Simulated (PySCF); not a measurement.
B97-3 on Po(2+) (polonium, charge +2), [Xe] 4f14 5d10 6s1 6p2 7s1, high-spin 5P determinant (an excited configuration). All numbers are calculated (PySCF 2.14, a scalar-relativistic core potential, in aug-cc-pVTZ-PP with one added diffuse shell each of d, f type with ECP60MDF (6s5p5d3f, 67 functions)).

```
cycle= 4 E= -236.03238542502  delta_E= -0.000897  |g|= 0.00321  |ddm|= 0.381
cycle= 5 E= -236.032730112254  delta_E= -0.000345  |g|= 0.00242  |ddm|= 0.307
cycle= 6 E= -236.032850439693  delta_E= -0.00012  |g|= 0.00193  |ddm|= 0.189
cycle= 7 E= -236.033126480866  delta_E= -0.000276  |g|= 0.00323  |ddm|= 0.524
cycle= 8 E= -236.033104487986  delta_E= 2.2e-05  |g|= 0.00394  |ddm|= 0.0804
cycle= 9 E= -236.033176848949  delta_E= -7.24e-05  |g|= 0.00222  |ddm|= 0.33
cycle= 10 E= -236.033164029261  delta_E= 1.28e-05  |g|= 0.00146  |ddm|= 0.0658
cycle= 11 E= -236.033183074741  delta_E= -1.9e-05  |g|= 0.000639  |ddm|= 0.132
cycle= 12 E= -236.03318711298  delta_E= -4.04e-06  |g|= 0.000308  |ddm|= 0.0564
cycle= 13 E= -236.033187905091  delta_E= -7.92e-07  |g|= 4.73e-05  |ddm|= 0.0354
cycle= 14 E= -236.033187881413  delta_E= 2.37e-08  |g|= 4.95e-05  |ddm|= 0.0131
cycle= 15 E= -236.033187923717  delta_E= -4.23e-08  |g|= 6.34e-06  |ddm|= 0.0078
cycle= 16 E= -236.033187924179  delta_E= -4.62e-10  |g|= 1.36e-06  |ddm|= 0.000592
converged SCF energy = -236.033187924179  <S^2> = 6.0010554  2S+1 = 5.0004221
```

Highest occupied orbital energy: -13.214 eV; ⟨L²⟩ = 4.10; populations by l: s 3.65, p 8.00, d 10.35, f 0.00.

(1) Can this result be used?

Answers

(1) Not for this state. The run converged. ⟨L²⟩ = 4.10 against 2 for a pure P term, so this real determinant mixes terms. Energies and moments cover only the electrons outside the core potential. Spin-orbit coupling is strong in this species (close to jj coupling), so the high-spin LS determinant is a model state, not a physical level. The outer electron is Rydberg-like, and this basis confines it to a smaller radius and binds it less than a complete one would. The s, p, d and f populations moved away from the nominal configuration during the SCF.
